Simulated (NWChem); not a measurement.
|  | SMILES | formula | geometry optimised at |
|---|---|---|---|
| A | Cl[Se][GeH3] | GeH3SeCl | PBE0/def2-SVP |
| B | [Mg]([Cl])[GeH3] | MgGeH3Cl | PBE0/def2-SVP |
| C | [Cl][Be][GeH3] | BeGeH3Cl | PBE0/def2-SVP |
| D | [GeH3][Cd][Cl] | CdGeH3Cl | PBE0/def2-SVP |

Q: Rank by vertical ionisation energy (ΔSCF), lowest first, as NWChem gives it at PBE/def2-SVP; def2 core potentials past Kr.

A: A (8.75 eV), B (9.40 eV), D (9.77 eV), C (10.38 eV)
